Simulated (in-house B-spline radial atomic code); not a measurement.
Atomic self-consistent-field run: Th LXXXVII (Th86+). All numbers are computed (scalar-relativistic (X2C) HSE06, spin-polarised, spherical fractional occupations, exact exchange averaged over the configuration; Fermi nucleus of rms radius 5.7848 fm) with a B-spline radial code for spherical atoms, not measured.

Command:
```bash
python run_scf.py task.json out
```
Settings (nuclear radius in fm, mass in u):
```
Z                90
configuration    [He] 2s2
hamiltonian      x2c
method           hse06
spin_polarised   True
nucleus          fermi
rms_radius       5.7848
atomic_mass      232.03805
speed_of_light   137.035999084
exact_exchange   averaged over the configuration
```

Output (hartree, bohr):
```
 radial grid: 49 intervals, B-splines of order 8, outer radius 0.4614 bohr

 iter        energy (Eh)    residual
    1      -11418.807066    1.04e+01
    2      -11426.572593    9.78e-02
    3      -11426.573191    4.84e-02
    4      -11426.573337    2.40e-02
    5      -11426.573385    2.45e-04
    6      -11426.573385    4.10e-08

 total energy                    -11426.57338
 kinetic                           15546.6085
 electron-nucleus                 -27151.3108
 Hartree                             278.6924
 exact exchange                      -24.5035
 exchange-correlation                -76.0601

 orbital      occ     eigenvalue          <r>       <r^2>       <1/r>       r_max
 1s up      1.000     -4471.3552    0.0131192 0.000247496     135.788    0.007372
 1s down    1.000     -4471.3552    0.0131192 0.000247496     135.788    0.007372
 2s up      1.000     -1124.9580    0.0560635  0.00378222     33.8007     0.04855
 2s down    1.000     -1124.9580    0.0560635  0.00378222     33.8007     0.04855

 Slater integrals (Eh)
   F0(1s up,1s up)              74.232005
   F0(1s up,1s down)            74.232005
   F0(1s up,2s up)              24.409531
   G0(1s up,2s up)               3.867449
   F0(1s up,2s down)            24.409531
   F0(1s down,1s down)          74.232005
   F0(1s down,2s up)            24.409531
   F0(1s down,2s down)          24.409531
   G0(1s down,2s down)           3.867449
   F0(2s up,2s up)              16.295145
   F0(2s up,2s down)            16.295145
   F0(2s down,2s down)          16.295145
```

Time taken, with all properties: 0.11 s on 1 thread of Intel(R) Xeon(R) 6975P-C (shared host).

One-electron X2C: radii and densities carry no picture-change correction, so inner-shell <1/r> comes out high (for 1s by about 2 % at Z = 33, 5 % at 54, 10 % at 75, 30 % at 118) and <r> low.
